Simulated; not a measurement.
A set of 12 reactions (group exchange), with CCSD(T)/CBS values in kJ/mol:

```
                                                                          reaction      ΔE
                                       `BO[SiH2]Br` + `C=O` → `O=C[SiH2]Br` + `BO`   108.2
                                     `ClB(Cl)B(Cl)Cl` + CH₄ → `CB(Cl)Cl` + `ClBCl`   -19.2
                  `S[CH2][GeH2][Cl]` + `[F][ZnH]` → `[F][Zn][CH2]S` + `[Cl][GeH3]`    17.2
            `F[CH]([SiH3])[SnH3]` + `C[SiH2]O` → `O[SiH2][CH2][SnH3]` + `FC[SiH3]`   -19.1
`FC1([SiH3])COC1` + `F[SiH]1[CH2][AlH]1` → `F[Si]1([SiH3])[CH2][AlH]1` + `FC1COC1`   -26.7
                         `[SeH]C1CO1` + `Cl[SiH2]Br` → `Cl[SiH2][SeH]` + `BrC1CO1`    37.2
                 `C[SiH2][CH2][AlH2]` + `COC=C=N` → `N=C=C[O][AlH2]` + `CC[SiH2]C`  -164.5
                               `CC(C)CCl` + `Cc1cccnc1` → `Cc1cncc(C)c1` + `CCCCl`    -3.1
                `[OH][Hf]([OH])([OH])[I]` + CH₄ → `[CH3][Hf]([OH])([OH])[OH]` + HI   205.1
                   `CC[O][SnH2][CH3]` + `OCN[SiH3]` → `C[SiH2]NCO` + `CC[O][SnH3]`    -9.1
                             `OC(S)O[SiH3]` + `COCCCl` → `[SiH3]OCCCl` + `COC(O)S`    -2.5
                   `C[N](C)[Al]([OH])[OH]` + `C#C` → `C#[C][Al]([OH])[OH]` + `CNC`    17.6
```

Isolated molecules relaxed with PBE0-D4/def2-TZVP; ΔE leaves out vibrations. CCSD(T)/CBS is the MP2 limit (def2-TZVPP, def2-QZVPP) plus CCSD(T) − MP2 in def2-TZVPP, frozen cores. This one scheme is used for every species. DFT in def2-TZVPP. B3LYP here is the variant with VWN-RPA as its local correlation; programs differ in this. Elements past krypton have def2 core potentials. For Br, Ge, Hf, I, Se, Sn outer-core shells are correlated without core-valence functions, which leaves a few kJ/mol of doubt a bond. Scalar relativity is left out up to krypton. One conformer a species, not always the lowest.

Task: Give the mean, mean absolute and largest difference (level minus CCSD(T)/CBS, kJ/mol) for: r2SCAN-D4, B3LYP-D4, ωB97M-V, B2PLYP, PBE, r2SCAN, HF/def2-TZVPP, MP2/def2-TZVPP, CCSD/def2-TZVPP, HF/def2-QZVPP, SCS-MP2/def2-QZVPP, HF/CBS(def2), MP2/CBS(def2), CCSD/CBS(def2). (An estimate is asked.)

Result: Computed: 
| level | mean | mean absolute | largest |
| --- | --- | --- | --- |
| r2SCAN-D4 | -1.4 | 4.0 | -8.8 |
| B3LYP-D4 | -0.5 | 2.6 | -6.2 |
| ωB97M-V | -0.4 | 2.8 | -8.1 |
| B2PLYP | -1.2 | 2.4 | 4.0 |
| PBE | -4.6 | 8.2 | -22.1 |
| r2SCAN | -1.8 | 4.1 | -8.5 |
| HF/def2-TZVPP | 0.4 | 7.5 | 20.7 |
| MP2/def2-TZVPP | 1.2 | 2.7 | 11.1 |
| CCSD/def2-TZVPP | -0.3 | 1.5 | 3.8 |
| HF/def2-QZVPP | 0.2 | 7.9 | 22.2 |
| SCS-MP2/def2-QZVPP | 0.8 | 2.8 | 6.7 |
| HF/CBS(def2) | 0.2 | 7.9 | 22.4 |
| MP2/CBS(def2) | 1.2 | 3.0 | 11.8 |
| CCSD/CBS(def2) | -0.2 | 1.1 | 3.4 |

The largest T1 diagnostic in the set is 0.018, for `[F][ZnH]` (customary mark 0.02).

CCSD(T)/CBS is a level of theory with its own doubt, and the functionals carry their triple-zeta basis error, so these figures describe this set and don't rank the functionals.

Wall times of runs on species here (2 to 17 atoms): PBE0-D4/def2-TZVPP single point (47 runs), 0.25 to 16 s each on 2 to 4 threads, plus one NVIDIA H100 GPU for 4 of the runs; B3LYP-D4/def2-TZVPP single point (47 runs), 0.4 to 24 s each on 2 to 4 threads, plus one NVIDIA H100 GPU for 4 of the runs; CCSD(T)/def2-QZVPP single point (7 runs), 2.6 to 37 s each on 2 threads, plus one NVIDIA H100 GPU for 2 of the runs; wB97M-V/def2-TZVPP single point (47 runs), 0.9 to 24 s each on 2 to 4 threads, plus one NVIDIA H100 GPU for 4 of the runs; PBE0-D4/def2-TZVP relaxation (47 runs), 0.85 s to 1.8 min each on 2 to 4 threads, plus one NVIDIA H100 GPU for 4 of the runs; PBE0-D4/def2-TZVP vibrational analysis (36 runs), 1.7 s to 6.5 min each on 2 to 4 threads, plus one NVIDIA H100 GPU for one of the runs. They ran on various AMD EPYC, Arm Neoverse and Intel Xeon processors (where recorded). Some hosts and some GPUs were shared, so the times are rough. The program was a development build.
